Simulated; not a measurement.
The gradient vanishes at this geometry of Si(Me)3(Vi) (point group Cs).

```xyz
18

C      2.0584    -0.5169     1.5155
C      1.6252    -0.0256     0.3363
Si    -0.1803     0.0828    -0.2126
C     -0.6084     1.8991    -0.5610
C     -1.3102    -0.6030     1.1453
C     -0.3980    -0.9204    -1.8095
H      3.1294    -0.5560     1.7836
H      1.3600    -0.9076     2.2770
H      2.3952     0.3457    -0.3698
H     -1.6536     1.9995    -0.9208
H      0.0579     2.3258    -1.3391
H     -0.5003     2.5189     0.3526
H     -1.2047    -0.0303     2.0897
H     -2.3736    -0.5435     0.8337
H     -1.0837    -1.6669     1.3638
H      0.2726    -0.5477    -2.6114
H     -0.1640    -1.9921    -1.6450
H     -1.4408    -0.8514    -2.1836
```
Charge 0, spin multiplicity 1.

Q: A frequency calculation with PBE/def2-SVP, unrestricted as run follows. What does it show?

A: Minimum. Harmonic wavenumbers (cm⁻¹): 71, 150, 152, 166, 169, 170, 196, 216, 218, 346, 507, 562 (the lowest ones). No other multiplicity that converged ends lower. At this point <S²> = 0.00.
